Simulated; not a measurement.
`C=[CH][InH][Cl]` + `O[SiH2]O` → `C=C[SiH](O)O` + `[Cl][InH2]`  (formal exchange of groups at a C–In bond)

Computed with an electronic-structure code on PBE0-D4/def2-TZVP structures; ΔE is electronic, products minus reactants. CBS: MP2 limit from def2 TZ/QZ plus the TZ coupled-cluster correction, frozen cores. Functionals use def2-TZVPP. B3LYP here is the variant with VWN-RPA as its local correlation; programs differ in this. def2 core potentials past Kr. For In outer-core shells are correlated without core-valence functions, which leaves a few kJ/mol of doubt a bond. Each species was taken in one conformer, which may not be the lowest.

Problem. Is it downhill or uphill in electronic energy at CCSD(T)/CBS, and by how much? (Estimate.)

Solution. The program gave: Downhill: ΔE = -13.3 kJ/mol.

Problem. What do these levels give: B97M-V, r2SCANh-D4, CAM-B3LYP-D4, r2SCAN, PBE0, B3LYP, r2SCAN0, HF/def2-SVP, MP2/def2-SVP, CCSD/def2-TZVPP, MP2/def2-QZVPP, HF/CBS(def2)? (Estimate.)

Solution. The calculation gave: B97M-V -32.2, r2SCANh-D4 -23.5, CAM-B3LYP-D4 -23.2, r2SCAN -22.6, PBE0 -21.8, B3LYP -19.2, r2SCAN0 -23.8, HF/def2-SVP -27.0, MP2/def2-SVP -16.5, CCSD/def2-TZVPP -16.4, MP2/def2-QZVPP -8.1, HF/CBS(def2) -23.2 kJ/mol.

Largest T1 diagnostic among the species: 0.014.

At CCSD(T), def2-SVP lies −5.7 kJ/mol from the extrapolated value and def2-TZVPP −1.4 kJ/mol. From BLYP to BHLYP (50 % exact exchange), in def2-TZVPP and without D4, ΔE moves by −6.0 kJ/mol. Leaving LDA and LC-ωPBE aside and taking each functional with its dispersion term where it has one, the values, not all of them listed here, spread over 16.2 kJ/mol, from B97M-V to B2PLYP. LDA lies −6.6 kJ/mol from PBE without D4.

Wall times of runs on species here (4 to 11 atoms): LC-wPBE/def2-TZVPP single point (3 runs), 0.8 to 7.5 s each on 2 to 4 threads; B3LYP-D4/def2-TZVPP single point (4 runs), 1.1 to 11 s each on 2 to 4 threads; CCSD(T)/def2-TZVPP single point (4 runs), 2 s to 2.3 min each on 2 to 4 threads, plus one NVIDIA H100 GPU for one of the runs; PBE0-D4/def2-TZVP vibrational analysis (3 runs), 5.5 s to 2.1 min each on 4 threads. They ran on Arm Neoverse V1 or Arm Neoverse V2 (where recorded). Some hosts and some GPUs were shared, and the program was a development build.
